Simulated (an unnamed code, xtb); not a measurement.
One start relaxed at several levels (xtb for GFN2-xTB, else the unnamed code in def2-TZVP with def2 ECPs; the unnamed code runs restricted): O4W, start arrangement: trapezoid, atoms in the order O-O-O-O-W.

```xyz
5

O      0.6126    -1.2719     0.9338
O     -0.7502    -0.4443     0.7583
O      0.5283    -0.0958    -0.1457
O     -0.8346     0.7318    -0.3212
W      0.4439     1.0802    -1.2252
```
Charge 0, spin multiplicity 1.

The start has about Cs symmetry, which a relaxation tends to keep; saddle points are then followed down their imaginary modes, and whether a run stops on one can hang on numerical noise. Bonds are judged by distance (1.2 times the sum of covalent radii, 1.32 for bridging hydrogen, 1.5 where pieces are held stiffly; atoms across a flat four-ring of two O, N, S or halogen bridges, and doubly bridged s-block atoms, are not joined).

```json
[
 {"level": "GFN2-xTB", "first stationary point": "first-order saddle, 40i cm⁻¹", "lowering from it (kcal/mol)": "8.9", "final structure": "three-dimensional, 6 bonds (1 O with 1 neighbour, 2 O with 2 neighbours, 1 O with 3 neighbours, 1 W with 4 neighbours)", "point group": "Cs", "O–O bonds (Å)": "1.363", "O–W bonds (Å)": "1.663 to 1.922", "lowest mode (cm⁻¹)": "86", "rough cost (core-s, shared machine)": "-"},
 {"level": "PBE0-D3(BJ)", "first stationary point": "minimum of the loosely bound pieces", "lowering from it (kcal/mol)": "0.0", "final structure": "[?]", "point group": "[?]", "O–O bonds (Å)": "[?]", "O–W bonds (Å)": "[?]", "lowest mode (cm⁻¹)": "41", "rough cost (core-s, shared machine)": "100"}
]
```

Q: Estimate the withheld PBE0-D3(BJ) entries.

A: 
- PBE0-D3(BJ), final structure: complex of O2W + O2 (closest contact O···O 2.9 Å)
- PBE0-D3(BJ), point group: C2v
- PBE0-D3(BJ), O–O bonds (Å): 1.194
- PBE0-D3(BJ), O–W bonds (Å): 1.677

Spin–orbit coupling is left out, which matters for heavy atoms. The multiplicity was held at 1; other spin states were not compared, and one may lie lower.
GFN2-xTB: Another start of this set ends 64.4 kcal/mol lower at this level (three-dimensional, 5 bonds (2 O with 1 neighbour, 2 O with 2 neighbours, 1 W with 4 neighbours); C2v).
PBE0-D3(BJ): Another start of this set ends 118.7 kcal/mol lower at this level (three-dimensional, 5 bonds (2 O with 1 neighbour, 2 O with 2 neighbours, 1 W with 4 neighbours); C2v).
PBE0-D3(BJ): Distances between the pieces and their soft modes are only loosely converged.
